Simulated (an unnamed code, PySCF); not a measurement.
C2H4OSe, SMILES C1OC[Se]1.

The structure is a stationary point at PBE-D3(BJ)/def2-SVP. The structure was generated by enumeration, and PubChem lists no compound with its InChIKey, so it may never have been made.

Vertical ionisation energy (IE) and electron affinity (EA) in eV. Rows of orbital energies are one-electron estimates. Where ΔSCF, EOM or ADC give a negative EA the extra electron is unbound and the value depends on the basis.

| level | IE | EA |
|---|---|---|
| −ε(HOMO), −ε(LUMO), PBE0/def2-TZVP (PySCF) | 6.39 | 1.13 |
| −ε(HOMO), −ε(LUMO), PBE/def2-TZVP (PySCF) | 5.19 | 2.07 |
| ΔSCF, CAM-B3LYP/def2-SVPD (unnamed code), final states of multiplicity 2 and 2 | 8.81 | -0.43 |
| ΔSCF, PBE/def2-SVPD (unnamed code), final states of multiplicity 2 and 2 | 8.44 | -0.30 |

### Question
What vertical singlet–triplet gap does ΔSCF give with CAM-B3LYP/def2-SVPD (unnamed code) and with PBE/def2-SVPD (unnamed code)? (The exact figures need the calculation; the answer reports its results.)

### Answer
3.16 and 2.93 eV (triplet above singlet where positive).
